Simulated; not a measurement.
In(PH3)Me3 (C₃H₁₂InP). Total charge 0; singlet. Geometry PBE-D4/def2-SVP, basis def2-TZVP.

```xyz
17

C     0.786    0.944   -2.007
C     1.670   -1.447    0.812
C    -0.281    1.732    1.560
In    0.576    0.326    0.097
P    -1.925   -1.094   -0.328
H    -2.026   -2.180   -1.259
H    -3.090   -0.397   -0.790
H    -2.580   -1.769    0.756
H     1.720    1.530   -2.127
H    -0.060    1.585   -2.325
H     0.847    0.067   -2.681
H     2.708   -1.159    1.075
H     1.722   -2.232    0.032
H     1.197   -1.872    1.720
H    -0.658    1.201    2.457
H    -1.108    2.321    1.116
H     0.502    2.444    1.892
```

| run | HOMO (eV) | LUMO (eV) |
| --- | --- | --- |
| A | -6.78 | 0.05 |
| B | -9.28 | 1.93 |
| C | -5.52 | -0.99 |
| D | -6.64 | -0.10 |
| E | -5.78 | -0.94 |
| F | -5.72 | -0.74 |

In the def2 sets In takes a core potential; there is no spin–orbit coupling. LC-ωPBE has ω = 0.4 bohr⁻¹. Another isomer (singlet) lies 0.58 eV lower at PBE0-D4/def2-TZVP; other spin states weren't run for this one.

Problem. The runs used B97M-V, LC-ωPBE, PBE, PBE0, r2SCAN, r2SCAN0. Estimate which is which.

Solution. A r2SCAN0 (25 % exact exchange); B LC-ωPBE (range-separated); C PBE (0 % exact exchange); D PBE0 (25 % exact exchange); E B97M-V (0 % exact exchange); F r2SCAN (0 % exact exchange). Exact exchange lowers occupied and raises empty levels; among semilocal functionals meta-GGAs tend to open the gap a little, and such runs are hard to tell apart. The gap grows from 4.53 eV (PBE) to 11.21 eV (LC-ωPBE).

Time and hardware: 6 timed runs behind this (inputs of 17 atoms) took 4.1 to 17 s of wall time each (median 7.3 s), on 4 threads of Arm Neoverse V1. Among them: PBE-D4/def2-TZVP single point, 4.1 s; LC-wPBE/def2-TZVP single point, 4.3 s; PBE0-D4/def2-TZVP single point, 7 s; B97M-V/def2-TZVP single point, 17 s. Each time covers all that its run computed. The hosts were shared with other jobs. The program was a development build.
